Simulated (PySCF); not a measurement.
Match each property card to its molecule.

Structures:
1. `CCC1=CC=CC=C1O`
2. `CNCc1ccccc1`
3. `[NH]=[Mo]([F])([F])([F])[F]`
4. `BN(BCC=C)CC`
5. `[F][Ge][F]`

Card P (geometry PBE0-D3(BJ)/def2-SVP):
* Rotational constants A, B, C: 4.679, 0.885, 0.763 GHz
* Static isotropic polarisability (B3LYP/def2-SVPD): 104.2 au
* Dipole moment (B3LYP/def2-SVPD): 0.95 D
* Strongest line among the 10 lowest singlet transitions (TDDFT B3LYP/def2-SVPD): S10 at 6.79 eV (183 nm, f = 0.132)
* Lowest singlet excitation (TDDFT B3LYP/def2-SVPD): 5.07 eV (244 nm, f = 0.002)
* 13C chemical shifts (computed TMS as zero) by class (GIAO KT2/pcSseg-1): 136.4 (1 C), 123.1 (2 C), 122.3 (1 C), 122.2 (2 C), 60.7 (1 C), 39.2 (1 C) ppm
* Isotropic shieldings of nuclei other than C and H, by class (GIAO KT2/pcSseg-1): 212 (1 N) ppm

Card Q (geometry PBE0-D3(BJ)/def2-SVP):
- Rotational constants A, B, C: 2.714, 1.426, 1.010 GHz
- Static isotropic polarisability (B3LYP/def2-SVPD): 99.2 au
- 13C chemical shifts (computed TMS as zero) by class (GIAO PBE0/pcSseg-1): 159.6 (1 C), 136.5 (1 C), 135.2 (1 C), 132.6 (1 C), 125.1 (1 C), 116.4 (1 C), 28.3 (1 C), 16.8 (1 C) ppm
- HOMO energy (B3LYP/def2-SVPD): -6.23 eV
- Lowest singlet excitation (TDDFT B3LYP/def2-SVPD): 5.02 eV (247 nm, f = 0.043)
- Isotropic shieldings of nuclei other than C and H, by class (GIAO PBE0/pcSseg-1): 214 (1 O) ppm

Card R (geometry PBE0-D3(BJ)/def2-SVP):
- Rotational constants A, B, C: 2.756, 2.756, 2.084 GHz
- Static isotropic polarisability (B3LYP/def2-SVPD): 49.5 au
- HOMO energy (B3LYP/def2-SVPD): -10.20 eV
- Lowest triplet excitation (Tamm–Dancoff) (TDA B3LYP/def2-SVPD): 3.86 eV
- Dipole moment (B3LYP/def2-SVPD): 3.15 D
- Lowest singlet excitation (TDDFT B3LYP/def2-SVPD): 4.05 eV (306 nm, f = 0.001 summed over 2 states within 0.01 eV)
- Point group: C4v

Card S (geometry PBE0-D3(BJ)/def2-SVP):
* Rotational constants A, B, C: 15.071, 7.749, 5.118 GHz
* Static isotropic polarisability (B3LYP/def2-SVPD): 29.6 au
* HOMO energy (B3LYP/def2-SVPD): -8.97 eV
* Core binding energies (ΔSCF SCAN, pcX-2 on the ionised atom, pcseg-1 elsewhere, spin-free X2C): F1s 691.8 (×2) eV
* Lowest singlet excitation (TDDFT B3LYP/def2-SVPD): 5.43 eV (228 nm, f = 0.103)

Card T (geometry PBE0-D3(BJ)/def2-SVP):
* Rotational constants A, B, C: 3.203, 1.119, 0.977 GHz
* Static isotropic polarisability (B3LYP/def2-SVPD): 100.5 au
* Strongest line among the 6 lowest singlet transitions (TDDFT B3LYP/def2-SVPD): S3 at 6.13 eV (202 nm, f = 0.185)
* Point group: C1
* Lowest singlet excitation (TDDFT B3LYP/def2-SVPD): 4.79 eV (259 nm, f = 0.076)
* HOMO energy (B3LYP/def2-SVPD): -6.96 eV

Each SMILES stands for a single optimised conformer of the isolated species (atoms past krypton carry core potentials, spin–orbit coupling is left out); the electronic structure was computed with PySCF and density fitting. NMR classes are plain means over equivalent atoms (diastereotopic ones count apart unless rotation or inversion swaps them), as if these changed places fast.

Q: Which card belongs to which structure?

A: P = 2, Q = 1, R = 3, S = 5, T = 4. What ties each card to its structure:
- 1 (card Q), C8H10O, monoisotopic mass 122.1 u, 9 heavy atoms: 8 C in 8 classes; the least shielded carbon (159.6 ppm) is an aromatic carbon bearing oxygen; an asymmetric top with C = 1.010 GHz; polarisability 99.2 au for 66 electrons.
- 2 (card P), C8H11N, monoisotopic mass 121.1 u, 9 heavy atoms: 8 C in 6 classes; the least shielded carbon (136.4 ppm) is a substituted aromatic carbon; an asymmetric top with C = 0.763 GHz, the lowest such constant on the cards; polarisability 104.2 au for 66 electrons, the largest shown; dipole 0.95 D.
- 3 (card R), F4HMoN, monoisotopic mass 188.9 u, 6 heavy atoms: point group C4v; an oblate symmetric top with C = 2.084 GHz; polarisability 49.5 au for 86 electrons; dipole 3.15 D.
- 4 (card T), C5H13B2N, monoisotopic mass 109.1 u, 8 heavy atoms: an asymmetric top with C = 0.977 GHz; polarisability 100.5 au for 60 electrons.
- 5 (card S), GeF2, monoisotopic mass 111.9 u, 3 heavy atoms: core lines of F; an asymmetric top with C = 5.118 GHz, the highest such constant on the cards; polarisability 29.6 au for 50 electrons, the smallest shown.

Run times: 13 timed runs behind this (inputs of 3 to 21 atoms) took 0.9 s to 5.6 min of wall time each (median 84 s), on one thread (processor not recorded). Of these: PBE0/pcSseg-1 NMR shielding (19 atoms), 32 s; KT2/pcSseg-1 NMR shielding (20 atoms), 53 s; TDDFT B3LYP/def2-SVPD (5 runs, 3 to 21 atoms), 6.3 s to 5.6 min each; PBE0-D3(BJ)/def2-SVP geometry optimisation (5 runs, 3 to 21 atoms), 2.7 s to 2.9 min each. Each time covers all that its run computed.
